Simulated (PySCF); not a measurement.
Species: C7H14GeO.
Atom-mapped SMILES: `[CH3:1][CH2:2][C@@H:3]1[CH:4]=[CH:5][C@H:6]([O:7][CH3:8])[GeH2:9]1`

Geometry (PBE0-D3(BJ)/def2-SVP, Å), atoms numbered from 1 in this order:
```
atom  x, y, z in Å
C1    -2.9188   -0.7074    0.7888
C2    -2.0136   -0.3883   -0.3894
C3    -0.7545    0.3834    0.0032
C4     0.1033    0.7738   -1.1700
C5     1.4288    0.5769   -1.1698
C6     2.1127   -0.0269    0.0203
O7     2.9675   -1.0564   -0.4012
C8     3.7575   -1.5725    0.6200
Ge9    0.5485   -0.5858    1.1379
H10   -3.2458    0.2117    1.3011
H11   -2.4022   -1.3339    1.5349
H12   -3.8204   -1.2518    0.4702
H13   -1.7217   -1.3218   -0.9012
H14   -2.5768    0.2001   -1.1373
H15   -1.0600    1.2956    0.5506
H16   -0.3867    1.2251   -2.0422
H17    2.0519    0.8468   -2.0296
H18    2.7005    0.7526    0.5533
H19    3.1465   -2.0148    1.4343
H20    4.3912   -2.3631    0.1943
H21    4.4103   -0.7994    1.0737
H22    0.5793   -0.1221    2.6088
H23    0.3344   -2.1116    1.0756
```

Definitions: NICS(0) = −σiso at the ring centroid; NICS(1) = −σiso and NICS(1)zz = −σzz at ±1 Å along the ring normal z. Level: GIAO KT2/pcSseg-1 (PySCF, non-relativistic, gas phase) on the PBE0-D3(BJ)/def2-SVP geometry, one conformer. Spin–orbit coupling is left out although an atom past zinc is present.

Ring bond lengths (Å): C3–C4 1.505, C4–C5 1.340, C5–C6 1.500, C6–Ge9 2.002, Ge9–C3 1.981.

Problem. What do the NICS probes read (ppm)?

Solution. 
```tsv
ring	type	NICS(0)	NICS(1), two faces	NICS(1)zz, two faces	rms pucker (Å)	centre to ring atoms, mean (Å)
C3–C4–C5–C6–Ge9	5-membered ring with Ge; formal bonds 1 double, 4 single	-3.2	-4.0 / -3.4	-2.8 / -0.3	0.06	1.40
```

Problem. What can be read from them?

Solution. 
- C3–C4–C5–C6–Ge9: mean NICS(1)zz -1.6 ppm, near zero. C3, C6, Ge9 have four or more neighbours; no verdict on aromaticity is drawn.

Problem. List the ring angles.

Solution. 
- C3–C4–C5–C6–Ge9: C3 101.5°, C4 121.7°, C5 120.7°, C6 101.5°, Ge9 93.3°; sum 538.6° against 540° for a flat convex ring.

Problem. What are the shieldings of the ring atoms and their hydrogens in the same run (means over atoms taken as equivalent)?

Solution. 
```json
{"atoms": "C3", "environment": "sp3 carbon bound to germanium", "σ isotropic (ppm)": "142.4", "principal values of the symmetric part, first atom (ppm)": "121.1, 136.9, 169.2"}
{"atoms": "C4", "environment": "alkene CH carbon", "σ isotropic (ppm)": "47.7", "principal values of the symmetric part, first atom (ppm)": "-42.5, 57.4, 128.2"}
{"atoms": "C5", "environment": "alkene CH carbon", "σ isotropic (ppm)": "50.6", "principal values of the symmetric part, first atom (ppm)": "-39.6, 64.3, 127.0"}
{"atoms": "C6", "environment": "sp3 carbon bound to oxygen", "σ isotropic (ppm)": "98.7", "principal values of the symmetric part, first atom (ppm)": "59.5, 90.0, 146.7"}
{"atoms": "Ge9", "environment": "germanium bonded to 2 C and 2 H", "σ isotropic (ppm)": "1463.8", "principal values of the symmetric part, first atom (ppm)": "1365.7, 1468.6, 1557.0"}
{"atoms": "H15", "environment": "methine hydrogen", "σ isotropic (ppm)": "28.98", "principal values of the symmetric part, first atom (ppm)": "25.6, 27.0, 34.3"}
{"atoms": "H16", "environment": "vinylic hydrogen", "σ isotropic (ppm)": "25.34", "principal values of the symmetric part, first atom (ppm)": "22.5, 26.2, 27.3"}
{"atoms": "H17", "environment": "vinylic hydrogen", "σ isotropic (ppm)": "25.06", "principal values of the symmetric part, first atom (ppm)": "22.5, 25.9, 26.8"}
{"atoms": "H18", "environment": "methine hydrogen", "σ isotropic (ppm)": "26.69", "principal values of the symmetric part, first atom (ppm)": "22.9, 26.4, 30.8"}
{"atoms": "H22", "environment": "Ge–H hydrogen", "σ isotropic (ppm)": "26.47", "principal values of the symmetric part, first atom (ppm)": "19.7, 22.2, 37.5"}
{"atoms": "H23", "environment": "Ge–H hydrogen", "σ isotropic (ppm)": "27.24", "principal values of the symmetric part, first atom (ppm)": "20.3, 24.4, 37.0"}
```

Problem. How do the values depend on the level or the medium?

Solution. 
```csv
level,"NICS(0), C3–C4–C5–C6–Ge9","mean NICS(1)zz, C3–C4–C5–C6–Ge9"
"KT2/pcSseg-1, gas",-3.2,-1.6
"PBE0/pcSseg-1, gas",-2.9,-1.3
```

The geometry is the same throughout.

Wall-clock times with 23 atoms in the input: PBE0/pcSseg-1 NMR shielding, 92 s; KT2/pcSseg-1 NMR shielding, 2 min. They ran on one thread of Arm Neoverse N1. The times give a sense of scale, and aren't a controlled comparison. The hosts were shared, so the times are rough.
